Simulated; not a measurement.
The aim was a calculation of C4CoO4, doublet (typed; the unrestricted solution is spin-contaminated), at a GFN2-xTB geometry (such geometries of metal compounds can be far from the true shape) (the multiplicity is a formal guess) with HF/pcseg-1.

The input:
Input:
```yaml
crystal:
  periodic: [false, false, false]
  atoms:
    - {symbol: Co, position_ang: [-0.00000000, 0.00000000, -0.00000000]}
    - {symbol: O, position_ang: [1.34380130, 1.24503415, -2.27102784]}
    - {symbol: C, position_ang: [0.86099741, 0.75018521, -1.36126207]}
    - {symbol: O, position_ang: [-0.10742565, -1.32367666, 2.59804143]}
    - {symbol: C, position_ang: [-0.01698677, -0.80387044, 1.58449758]}
    - {symbol: O, position_ang: [-0.43982013, -2.49503246, -1.44735991]}
    - {symbol: C, position_ang: [-0.31409387, -1.50642719, -0.88834170]}
    - {symbol: O, position_ang: [-0.79655552, 2.57367497, 1.12034632]}
    - {symbol: C, position_ang: [-0.52991678, 1.56011242, 0.66510619]}
basis:
  gaussian:
    orbitals: pcseg-1.json
hamiltonian:
  xc: hf
magnetization: {spin_polarized: true, initial_magnetization: 2}
```
The basis file holds pcseg-1 in the JSON format of the Basis Set Exchange.

It wrote (shortened):

```
Error: a molecule whose nuclei and cores have a total charge of 83 cannot have a net charge of 0 together with 2 unpaired electrons
```

Q: Diagnose this run.

A: initial_magnetization was given the multiplicity, not the unpaired electrons. The program stops before any SCF cycle: `Error: a molecule whose nuclei and cores have a total charge of 83 cannot have a net charge of 0 together with 2 unpaired electrons`. Mend: 1.
```diff
   xc: hf
-magnetization: {spin_polarized: true, initial_magnetization: 2}
+magnetization: {spin_polarized: true, initial_magnetization: 1}
```
The mended run converges to -1831.87398 Eh.
